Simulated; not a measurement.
The erbium ion Er3+, 65 electrons, occupied as [Kr] 4d10 4f12 5s2 5p5 (not the ground configuration).

Method: Dirac Kohn-Sham, PBE, spin-unpolarised, spherical densities, point nucleus; open shells fill j = l - 1/2 first; computed with a radial shooting solver on a logarithmic mesh with Libxc functionals.

Energy parts (eV):
| part | energy |
|---|---|
| total | -356398.24 |
| kinetic | 393463.78 |
| electron-nucleus | -880108.93 |
| Hartree | 137825.76 |
| exchange-correlation | -7578.85 |

Orbitals (lengths in bohr, moments of r in powers of bohr; r(max) is where P^2 peaks):
| orbital | occ. | eigenvalue (eV) | r(max) | <r^2> | small-component weight |
|---|---|---|---|---|---|
| 1s1/2 | 2 | -57337.99 | 0.01285 | 0.0005677 | 6.48e-02 |
| 2s1/2 | 2 | -9650.567 | 0.07340 | 0.008774 | 1.45e-02 |
| 2p1/2 | 2 | -9192.514 | 0.05512 | 0.006329 | 1.45e-02 |
| 2p3/2 | 4 | -8275.529 | 0.06134 | 0.007548 | 1.33e-02 |
| 3s1/2 | 2 | -2183.891 | 0.2074 | 0.05792 | 4.66e-03 |
| 3p1/2 | 2 | -1983.087 | 0.1950 | 0.05361 | 4.60e-03 |
| 3p3/2 | 4 | -1790.475 | 0.2080 | 0.06046 | 4.27e-03 |
| 3d3/2 | 4 | -1447.448 | 0.1642 | 0.04762 | 4.15e-03 |
| 3d5/2 | 6 | -1405.353 | 0.1678 | 0.04952 | 4.05e-03 |
| 4s1/2 | 2 | -453.5176 | 0.4744 | 0.2919 | 1.50e-03 |
| 4p1/2 | 2 | -373.3146 | 0.4766 | 0.3050 | 1.41e-03 |
| 4p3/2 | 4 | -330.0492 | 0.5043 | 0.3431 | 1.29e-03 |
| 4d3/2 | 4 | -198.1736 | 0.5072 | 0.3881 | 1.11e-03 |
| 4d5/2 | 6 | -190.3209 | 0.5162 | 0.4033 | 1.07e-03 |
| 5s1/2 | 2 | -80.2514 | 1.111 | 1.729 | 3.08e-04 |
| 5p1/2 | 2 | -58.2416 | 1.209 | 2.167 | 2.46e-04 |
| 5p3/2 | 3 | -52.5616 | 1.291 | 2.478 | 2.16e-04 |
| 4f5/2 | 6 | -32.1138 | 0.5075 | 0.8273 | 6.47e-04 |
| 4f7/2 | 6 | -31.0144 | 0.5129 | 0.8624 | 6.31e-04 |
| 5d3/2 | 0 | -24.8389 | 1.718 | 5.072 | 1.04e-04 |
| 5d5/2 | 0 | -24.3420 | 1.755 | 5.271 | 1.00e-04 |
| 6s1/2 | 0 | -23.5098 | 2.755 | 9.894 | 6.28e-05 |
| 6p1/2 | 0 | -18.3433 | 3.166 | 13.13 | 4.99e-05 |
| 6p3/2 | 0 | -17.3664 | 3.332 | 14.43 | 4.67e-05 |

The highest occupied level is 4f7/2 at -31.014 eV. The density falls to 0.001 e/bohr^3 at r = 3.16 bohr. Summed over all electrons, <r^2> = 32.92 bohr^2, which gives a Langevin (diamagnetic) susceptibility term of -26.1 x 10^-6 cm^3/mol.

Timing: the run behind this needed 0.15 s of wall time on one thread (processor not recorded).
